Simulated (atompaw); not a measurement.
# Plane-wave convergence, PAW (atompaw) potential for Ga

atompaw 4.2.0.5 input, output lines left out:

```
Ga 31
GGA-PBESOL scalarrelativistic loggrid 1500 logderivrange -3 5 201
4 4 3 0 0 0
4 1 1
0 0 0
c
c
c
v
c
c
v
v
2
2.55 2.20 1.90 1.90
y
-0.1
n
y
0.25
n
y
2.9
n
custom rrkj gramschmidtortho sinc
3 1 troulliermartins
1.95
1.95
2.55
2.55
0.70
0.70
```

The pseudo-atom Hamiltonian at the reference potential is diagonalised in spherical Bessel functions j_l(qr) that vanish at 20 bohr, with q² up to the cutoff. All-electron valence levels (Ry): 4s -0.6587, 4p -0.1890, 3d -1.4084.

Problem. How do the lowest levels (Ry) of each channel move with the cutoff, and are there ghosts?

Solution.

```json
{"cutoff (Ry)": "8", "s #1": "-0.6580", "p #1": "-0.1883", "p #2": "0.0265", "d #1": "0.0497", "f #1": "0.1031", "f #2": "0.2288", "Σ f·Δε (mRy)": "14582.8"}
{"cutoff (Ry)": "18", "s #1": "-0.6587", "p #1": "-0.1890", "p #2": "0.0264", "d #1": "0.0490", "f #1": "0.1031", "f #2": "0.2288", "Σ f·Δε (mRy)": "14573.6"}
{"cutoff (Ry)": "35", "s #1": "-0.6588", "p #1": "-0.1890", "p #2": "0.0264", "d #1": "0.0475", "f #1": "0.1031", "f #2": "0.2288", "Σ f·Δε (mRy)": "14558.0"}
{"cutoff (Ry)": "55", "s #1": "-0.6588", "p #1": "-0.1890", "p #2": "0.0264", "d #1": "0.0406", "f #1": "0.1031", "f #2": "0.2288", "Σ f·Δε (mRy)": "14489.3"}
{"cutoff (Ry)": "90", "s #1": "-0.6588", "p #1": "-0.1890", "p #2": "0.0264", "d #1": "-0.4985", "f #1": "0.1031", "f #2": "0.2288", "Σ f·Δε (mRy)": "9098.8"}
{"cutoff (Ry)": "140", "s #1": "-0.6588", "p #1": "-0.1890", "p #2": "0.0264", "d #1": "-1.2792", "f #1": "0.1031", "f #2": "0.2288", "Σ f·Δε (mRy)": "1291.3"}
{"cutoff (Ry)": "230", "s #1": "-0.6588", "p #1": "-0.1890", "p #2": "0.0264", "d #1": "-1.4065", "f #1": "0.1031", "f #2": "0.2288", "Σ f·Δε (mRy)": "18.3"}
{"cutoff (Ry)": "400", "s #1": "-0.6588", "p #1": "-0.1890", "p #2": "0.0264", "d #1": "-1.4083", "f #1": "0.1031", "f #2": "0.2288", "Σ f·Δε (mRy)": "0.0"}
```

Result: no extra level below or beside the all-electron valence levels (s, p, d, f tested); 10 mRy is reached at 300 Ry and 1 mRy at over 300 Ry.

The atompaw run behind this took 11 s (wall time) on one thread (processor not recorded).
